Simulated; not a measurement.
Frontier orbitals of C$_{2}$H$_{11}$AlOSi, SMILES `[CH3][AlH-]([CH3])[OH+][SiH3]`.

```xyz
16

C     0.811    1.832    1.071
Al    0.287   -0.011    0.638
C    -1.001   -0.956    1.782
O    -0.576    0.095   -1.130
Si    0.257   -0.784   -2.332
H    -0.057    2.478    1.244
H     1.410    1.868    1.988
H     1.413    2.294    0.281
H     1.395   -0.928   -0.133
H    -1.902   -0.360    1.965
H    -1.318   -1.912    1.355
H    -0.570   -1.174    2.765
H    -1.395    0.534   -1.371
H     0.269   -2.226   -2.025
H     1.590   -0.207   -2.579
H    -0.612   -0.543   -3.520
```

Charge 0, multiplicity 1. Geometry: relaxed with PBE0-D4/def2-TZVP. It is one conformer, not always the lowest. Basis def2-TZVPP.

| functional | HOMO (eV) | LUMO (eV) | gap (eV) |
| --- | --- | --- | --- |
| PBE | -5.83 | -1.53 | 4.30 |
| PBE0 | -7.09 | -0.66 | 6.43 |
| r2SCANh | -6.56 | -0.79 | 5.77 |
| r2SCAN0 | -7.27 | -0.38 | 6.89 |
| HSE06 (plane-wave form) | -6.69 | -1.04 | 5.65 |
| CAM-B3LYP | -8.46 | 0.24 | 8.70 |
| LC-ωPBE | -9.85 | 1.48 | 11.33 |
| ωB97M-V | -9.34 | 0.92 | 10.26 |

A quarter of exact exchange (PBE0) shifts PBE's HOMO by −1.26 eV and its LUMO by +0.86 eV; full exchange at long range (ωB97M-V) shifts them by −3.51 and +2.45 eV. The gap opens from 4.31 to 10.26 eV, since occupied levels lose self-interaction and empty ones feel all the electrons. A positive LUMO is unbound and depends on the basis.

LC-ωPBE has ω = 0.4 bohr⁻¹.

Wall-clock times of runs on this molecule (16 atoms): LC-wPBE/def2-TZVPP single point, 4 s; PBE0-D4/def2-TZVPP single point, 5.5 s; B97M-V/def2-TZVPP single point, 13 s; wB97M-V/def2-TZVPP single point, 19 s; PBE0-D4/def2-TZVP relaxation, 59 s; PBE0-D4/def2-TZVP vibrational analysis, 5.6 min. They ran on 4 threads of Arm Neoverse V2. The hosts were shared with other jobs. The program was a development build.
